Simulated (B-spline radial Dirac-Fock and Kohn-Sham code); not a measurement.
**Binding energies of Fr⁸¹⁺ at several levels of theory**

System: the Fr⁸¹⁺ ion in the configuration [He] 2s2 2p2.

The density-functional columns are spherical, spin-unpolarised Dirac-Kohn-Sham results without Breit or QED terms: −ε is minus the orbital energy of the initial state and ΔSCF the difference of two total energies. The reference in the last column comes from Dirac-Fock (average of configuration) total-energy differences with a finite nucleus, the Breit interaction including its frequency dependence, and self-energy and vacuum-polarisation corrections. All numbers are from a radial B-spline solver, in eV; a selection of levels is shown. For the 1s level of heavy atoms much of the gap between ΔSCF and the reference is the Breit and QED part, -539.4 eV here; for other levels the error of the functional can be larger.

| level | LDA −ε | LDA ΔSCF | Dirac-Fock |
| --- | --- | --- | --- |
| K | 111167.0 | 111951.4 | 111391.3 |
| L1 | 27352.0 | 27545.7 | 27471.2 |
| L2,3 | 24886.8 | 25101.3 | 25063.5 |

Values without a named source are computed, but for edge energies of neutral atoms, which are taken from tables.
